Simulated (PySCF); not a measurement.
CH₈AsNSi.
Cartesian coordinates in Å at the GFN2-xTB level; atoms count from 1:
```xyz
12
CH8AsNSi angstrom
C      1.9395    0.5686    0.2584
As     0.8302   -0.9488    0.8849
Si    -1.0396   -0.5358   -0.4372
N     -2.1702    0.2559    0.6024
H      2.9847    0.4058    0.5235
H      1.8737    0.7136   -0.8188
H      1.6120    1.4842    0.7532
H      1.3788   -1.9194   -0.1316
H     -1.7468   -1.7440   -0.8770
H     -0.7283    0.2309   -1.6684
H     -3.0856    0.4751    0.2449
H     -1.8471    1.0134    1.1838
```

The closed-shell SCF was solved with PySCF and density fitting under several settings on one GFN2-xTB geometry (grid level 2 and gas phase unless stated).

```json
{"settings": "PBE0/pcSseg-1", "basis functions": "139", "SCF cycles": "11", "E (Eh)": "-2622.2936", "HOMO (eV)": "-6.97", "LUMO (eV)": "0.11", "dipole (D)": "1.72"}
{"settings": "PBE0/def2-SVPD", "basis functions": "166", "SCF cycles": "11", "E (Eh)": "-2622.1259", "HOMO (eV)": "-6.94", "LUMO (eV)": "-0.10", "dipole (D)": "1.64"}
```

Problem. Estimate the row for these settings: wB97X-D/pcSseg-1, damping 0.1 at the start, DIIS from the seventh cycle, energy threshold 1e-07 Eh.

Solution. 
| settings | basis functions | SCF cycles | E (Eh) | HOMO (eV) | LUMO (eV) | dipole (D) |
| --- | --- | --- | --- | --- | --- | --- |
| wB97X-D/pcSseg-1, damping 0.1 at the start, DIIS from the seventh cycle, energy threshold 1e-07 Eh | 139 | 11 | -2622.8420 | -8.75 | 1.88 | 1.73 |

Problem. Over all rows, what range does the HOMO–LUMO gap span?

Solution. From 6.84 eV (PBE0/def2-SVPD) to 10.63 eV (wB97X-D/pcSseg-1, damping 0.1 at the start, DIIS from the seventh cycle, energy threshold 1e-07 Eh). The functional of the narrowest has 25 % exact exchange, that of the widest range-separated exact exchange.

Problem. Compare two rows with the functional PBE0: PBE0/pcSseg-1 and PBE0/def2-SVPD. Which energy is lower, and by how much?

Solution. PBE0/pcSseg-1 (139 functions) lies 0.1677 Eh or 105 kcal/mol below PBE0/def2-SVPD (166 functions). The smaller set gives the lower energy; the two sets aren't nested, so the variational bound doesn't order them by size.

wB97X-D ran without the empirical dispersion term, which would shift the total energy alone. Cycle counts include a coarse-grid stage where the run had one.

One conformer stands for the species.

Wall times with 12 atoms in the input: PBE0/pcSseg-1 NMR shielding, 9.6 s on one thread of Intel Xeon 6975P-C; TDDFT PBE0/def2-SVPD, 11 s on one thread of Intel Xeon 6975P-C; wB97X-D/pcSseg-1 NMR shielding, 13 s on one thread of AMD EPYC 7B13. Each time covers all that its run computed. The hosts were shared with other jobs.
